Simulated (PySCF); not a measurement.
# Substituent chemical shifts

Parent skeleton `[CH3:1][S:2][GeH3:3]`; one hydrogen on atom 3 is replaced by X. Hydrogens on one atom are averaged.

Calculated, not measured (PySCF 2.14.0 with density-fitted response routines): geometry from PBE0-D3(BJ)/def2-SVP, σ from GIAO-PBE0/pcSseg-1. A single conformation, relativity neglected, in vacuum, averaged over atoms made equivalent by symmetry, fast rotation or ring inversion.

Scale: ¹³C (σref 184.41) and ¹H (σref 31.27) vs TMS; ³³S (σref 495.66) vs CS2; ⁷³Ge (σref 1330.28) vs GeMe4 (reference shieldings calculated alike).

Parent (X = H): C1 16.3, S2 -215.4, Ge3 -148.3, H(C1) 1.94, H(Ge3) 4.57 ppm. Effects are Δδ = δ(X) − δ(H), positive for deshielding.

**Question.** Give Δδ (ppm) for X = OCH3, 2-furyl, CHF2, Ph, propynyl, C2F5, COO-, OSiH3.

**Answer.** 
```csv
X,SMILES,C1,S2,Ge3,H(C1),H(Ge3)
OCH3,C[O][GeH2][S]C,-3.2,+41.7,+172.8,+0.08,+0.79
2-furyl,C[S][GeH2][c]1ccco1,-1.0,+11.8,+42.1,+0.01,+0.62
CHF2,C[S][GeH2][CH](F)F,-1.4,-1.2,+63.2,+0.04,+0.27
Ph,C[S][GeH2][c]1ccccc1,-2.0,+12.9,+70.3,-0.19,+0.60
propynyl,CC#[C][GeH2][S]C,-1.7,+29.0,+17.4,+0.08,+0.36
C2F5,C[S][GeH2][C](F)(F)C(F)(F)F,-0.6,+35.8,+61.6,+0.26,+0.41
COO-,C[S][GeH2][C](=O)[O-],+0.6,-41.6,-45.9,+0.07,+0.02
OSiH3,C[S][GeH2][O][SiH3],-0.8,+87.6,+172.7,+0.27,+1.01
```

**Question.** Which position responds most, and to which substituents?

**Answer.** Ge3: from -45.9 ppm with COO- to +172.8 ppm with OCH3.

Cost: 9 timed runs behind this (PBE0/pcSseg-1 NMR shielding; inputs of 9 to 19 atoms) took 14 to 72 s of wall time each (median 33 s), on one thread of various Arm Neoverse processors. The hosts were shared, so the times are rough.
